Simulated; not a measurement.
Species: Bk14+. Configuration: [Hg] 5f2 6p1.

All-electron calculation, Dirac Kohn-Sham, PBE, spin-unpolarised, spherical densities, point nucleus; open shells are shared between the two j in proportion to 2j + 1. Program: a radial shooting solver on a logarithmic mesh with Libxc functionals.

Energy parts (eV):
total: -875516.30
kinetic: 1110839.02
electron-nucleus: -2274096.12
Hartree: 301863.94
exchange-correlation: -14123.14

Orbitals (lengths in bohr, moments of r in powers of bohr; <r^-3> diverges for s and p1/2; r(max) is where P^2 peaks):
| orbital | occ. | eigenvalue (eV) | <r^2> | r(max) | <r^-3> | <r> | small-component weight |
|---|---|---|---|---|---|---|---|
| 1s1/2 | 2 | -132271.2 | 0.0002239 | 0.007332 | - | 0.01257 | 1.45e-01 |
| 2s1/2 | 2 | -25421.40 | 0.003271 | 0.04463 | - | 0.05193 | 3.45e-02 |
| 2p1/2 | 2 | -24550.64 | 0.002228 | 0.03137 | - | 0.04175 | 3.46e-02 |
| 2p3/2 | 4 | -19548.29 | 0.003388 | 0.04098 | 42900 | 0.05271 | 2.86e-02 |
| 3s1/2 | 2 | -6718.960 | 0.02121 | 0.1264 | - | 0.1356 | 1.19e-02 |
| 3p1/2 | 2 | -6325.484 | 0.01897 | 0.1167 | - | 0.1270 | 1.19e-02 |
| 3p3/2 | 4 | -5156.484 | 0.02502 | 0.1356 | 10900 | 0.1466 | 1.01e-02 |
| 3d3/2 | 4 | -4551.429 | 0.01865 | 0.1039 | 1949 | 0.1260 | 9.99e-03 |
| 3d5/2 | 6 | -4322.129 | 0.02024 | 0.1088 | 1452 | 0.1317 | 9.56e-03 |
| 4s1/2 | 2 | -1954.173 | 0.09716 | 0.2805 | - | 0.2931 | 4.43e-03 |
| 4p1/2 | 2 | -1774.606 | 0.09632 | 0.2761 | - | 0.2906 | 4.32e-03 |
| 4p3/2 | 4 | -1461.053 | 0.1225 | 0.3121 | 2968 | 0.3284 | 3.63e-03 |
| 4d3/2 | 4 | -1180.904 | 0.1201 | 0.2990 | 504.6 | 0.3229 | 3.42e-03 |
| 4d5/2 | 6 | -1124.371 | 0.1281 | 0.3091 | 365.1 | 0.3338 | 3.26e-03 |
| 4f5/2 | 6 | -755.7997 | 0.1177 | 0.2594 | 93.35 | 0.3179 | 2.92e-03 |
| 4f7/2 | 8 | -740.3674 | 0.1214 | 0.2637 | 86.75 | 0.3232 | 2.85e-03 |
| 5s1/2 | 2 | -637.2038 | 0.3969 | 0.5729 | - | 0.5961 | 1.53e-03 |
| 5p1/2 | 2 | -564.1674 | 0.4235 | 0.5859 | - | 0.6145 | 1.43e-03 |
| 5p3/2 | 4 | -482.7007 | 0.5302 | 0.6564 | 775.3 | 0.6882 | 1.19e-03 |
| 5d3/2 | 4 | -374.7771 | 0.6226 | 0.6942 | 116.4 | 0.7429 | 1.01e-03 |
| 5d5/2 | 6 | -361.9102 | 0.6600 | 0.7153 | 83.77 | 0.7651 | 9.64e-04 |
| 6s1/2 | 2 | -272.6282 | 1.465 | 1.122 | - | 1.150 | 5.34e-04 |
| 6p1/2 | 0.333333 | -245.0607 | 1.633 | 1.179 | - | 1.213 | 4.87e-04 |
| 5f5/2 | 0.857143 | -237.5805 | 0.9354 | 0.8103 | 15.67 | 0.9051 | 6.76e-04 |
| 5f7/2 | 1.14286 | -235.0480 | 0.9583 | 0.8212 | 14.57 | 0.9164 | 6.61e-04 |
| 6p3/2 | 0.666667 | -221.7426 | 1.967 | 1.304 | 227.6 | 1.332 | 4.23e-04 |
| 6d3/2 | 0 | -181.6135 | 2.466 | 1.456 | 33.55 | 1.489 | 3.53e-04 |
| 6d5/2 | 0 | -177.8763 | 2.573 | 1.492 | 24.60 | 1.521 | 3.43e-04 |
| 7s1/2 | 0 | -153.3048 | 4.183 | 1.989 | - | 1.945 | 2.55e-04 |

The highest occupied level is 6p3/2 at -221.74 eV. For comparison, the ionisation energy in NIST's Atomic Spectra Database is 259 eV (theoretical). In exact Kohn-Sham theory the highest level is minus the ionisation energy, but local and semilocal functionals leave it too shallow, through self-interaction and a potential that decays too fast; potentials with the right tail come closer.

Beside tabulated values, note that spin-unpolarised runs miss the spin-polarisation part of the exchange energy of open shells.

Cost: the run behind this took 0.21 s of wall time on one thread (processor not recorded).
